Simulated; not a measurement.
Reactions of `C[O][Mg][SH]`.

Computed with an electronic-structure code on PBE0-D4/def2-TZVP structures; ΔE is electronic, products minus reactants. CCSD(T)/CBS is the MP2 limit (def2-TZVPP, def2-QZVPP) plus CCSD(T) − MP2 in def2-TZVPP, frozen cores. This one scheme is used for every species, atoms too. Double bonds are as drawn, so ΔE can hold a change between cis and trans. DFT in def2-TZVPP. No spin–orbit coupling; open shells (•) take unrestricted orbitals. Spin–orbit coupling would lower the free atoms: a little for C, O, S. Bonds to Ga, Mg are less sure, by a few kJ/mol each and by 10 to 20 or more in all where they break to atoms, as the def2 sets lack core-valence functions. Scalar relativity is left out up to krypton. One conformer a species, not always the lowest.

```tsv
reaction	CCSD(T)/CBS(def2) (kJ/mol)
`C[O][Mg][SH]` + `O[SiH3]` → `C[O][Mg][O][SiH3]` + H₂S	-26
`C[O][Mg][SH]` + `C[SiH3]` → `CC[SiH3]` + `[OH][Mg][SH]`	?
`C[O][Mg][SH]` + HCl → `[SH][Mg][Cl]` + CH₃OH	-79
`C[O][Mg][SH]` + NH₃ → `C[O][Mg][NH2]` + H₂S	79
`C[O][Mg][SH]` + `[SiH3][GaH2]` → `C[O][MgH]` + `[SiH3][GaH][SH]`	19
`C[O][Mg][SH]` + `O/C=C\Cl` → `CO/C=C/Cl` + `[OH][Mg][SH]`	7
`C[O][Mg][SH]` → C• + 4 H• + Mg (atom) + O• + S•	?
`C[O][Mg][SH]` → `[CH2]` (triplet) + `[OH][Mg][SH]`	377
`C[O][Mg][SH]` + H₂S → `[SH][Mg][SH]` + CH₃OH	-13
`C[O][Mg][SH]` + `CNC` → `C[N](C)[Mg][SH]` + CH₃OH	?
```

(1) Fill in the missing values. (Estimate.)

Largest T1 diagnostic: 0.014, for `[SiH3][GaH][SH]`.

Answers

(1) The calculation gave: `C[O][Mg][SH]` + `C[SiH3]` → `CC[SiH3]` + `[OH][Mg][SH]`: -47.6 kJ/mol; `C[O][Mg][SH]` → C• + 4 H• + Mg (atom) + O• + S•: +2671.8 kJ/mol; `C[O][Mg][SH]` + `CNC` → `C[N](C)[Mg][SH]` + CH₃OH: +72.6 kJ/mol.

Wall-clock times of runs on species here (2 to 12 atoms): PBE0-D4/def2-TZVPP single point (21 runs), 0.2 to 4 s each; PBE0-D4/def2-TZVP relaxation (21 runs), 0.6 to 70 s each; MP2/def2-QZVPP single point (14 runs), 2.6 to 26 s each; PBE0-D4/def2-TZVP vibrational analysis (20 runs), 1.5 s to 2.7 min each. They ran on 2 to 4 threads of various AMD EPYC, Arm Neoverse and Intel Xeon processors (where recorded). Some hosts were shared with other jobs. The program was a development build.
